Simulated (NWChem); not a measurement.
System: CH3BO; SMILES of its parts B.[O+]#[C-]

```xyz
6

B      0.0000     0.0000    -1.3336
H     -0.2590    -1.1520    -1.6412
H     -0.8682     0.8003    -1.6412
H      1.1272     0.3518    -1.6412
O      0.0000     0.0000     1.3175
C      0.0000     0.0000     0.1856
```
Atoms are numbered in this order, from 1.

All runs use the structure optimised with PBE0/def2-SVP.

 Unshifted, non-relativistic core excitations; the lowest 4 roots alone, so stronger bands may lie above.

Q: List the first B K-edge excitations from BHandHLYP/6-311G** (spherical d), restricted-window TDA (NWChem).

A: 
```
state  energy (eV)  dipole oscillator strength           leading excitation (squared amplitude)
-----  -----------  --------------------------  -----------------------------------------------
S1           187.2                      0.0002    1s of atom 1 or its equivalents → LUMO (0.97)
S2           187.2                      0.0002  1s of atom 1 or its equivalents → LUMO+1 (0.97)
S3           190.6                      0.0064  1s of atom 1 or its equivalents → LUMO+2 (0.90)
S4           191.4                      0.0480  1s of atom 1 or its equivalents → LUMO+6 (0.63)
```
